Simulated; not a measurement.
Correlation energies from several functionals, in hartree. Species: Sn3+ [Kr] 4d10 5s1; Cr+ [Ar] 3d5; Rn [Rn]; As [Ar] 3d10 4s2 4p3. All-electron calculation, non-relativistic Kohn-Sham, r2SCAN, spin-polarised, spherical densities, point nucleus; meta-GGA in the generalised Kohn-Sham scheme. Program: a radial shooting solver on a logarithmic mesh with Libxc functionals. Every spin shell is full or empty, so the densities are truly spherical. Functionals are evaluated on that one density, not self-consistently.

[
 {"functional": "PW92", "Sn3+": "-4.6210", "Cr+": "-1.9225", "Rn": "-8.9915", "As": "-2.9280"},
 {"functional": "VWN5", "Sn3+": "-4.6416", "Cr+": "-1.9322", "Rn": "-9.0270", "As": "-2.9421"},
 {"functional": "PZ", "Sn3+": "-4.6186", "Cr+": "-1.9121", "Rn": "-9.0019", "As": "-2.9223"},
 {"functional": "Wigner", "Sn3+": "-2.5169", "Cr+": "-1.1114", "Rn": "-4.6461", "As": "-1.6711"},
 {"functional": "Chachiyo", "Sn3+": "-4.5615", "Cr+": "-1.8854", "Rn": "-8.8947", "As": "-2.8829"},
 {"functional": "PBE", "Sn3+": "-2.5695", "Cr+": "-0.97980", "Rn": "-5.3257", "As": "-1.5601"},
 {"functional": "P86", "Sn3+": "-2.9060", "Cr+": "-1.1076", "Rn": "-5.9846", "As": "-1.7743"},
 {"functional": "OP (B88)", "Sn3+": "-2.3729", "Cr+": "-0.97041", "Rn": "-4.5785", "As": "-1.4968"},
 {"functional": "TPSS", "Sn3+": "-2.5700", "Cr+": "-0.98223", "Rn": "-5.3234", "As": "-1.5628"},
 {"functional": "revTPSS", "Sn3+": "-2.5976", "Cr+": "-1.0000", "Rn": "-5.3689", "As": "-1.5879"},
 {"functional": "r2SCAN", "Sn3+": "-2.5652", "Cr+": "-0.98628", "Rn": "-5.3618", "As": "-1.5794"},
 {"functional": "B95", "Sn3+": "-3.1448", "Cr+": "-1.1519", "Rn": "-6.6058", "As": "-1.8599"},
 {"functional": "Tao-Mo", "Sn3+": "-2.4835", "Cr+": "-0.92202", "Rn": "-5.2061", "As": "-1.4880"}
]

Timing: 4 timed runs behind this took 0.14 to 0.23 s of wall time each, on one thread (processor not recorded).
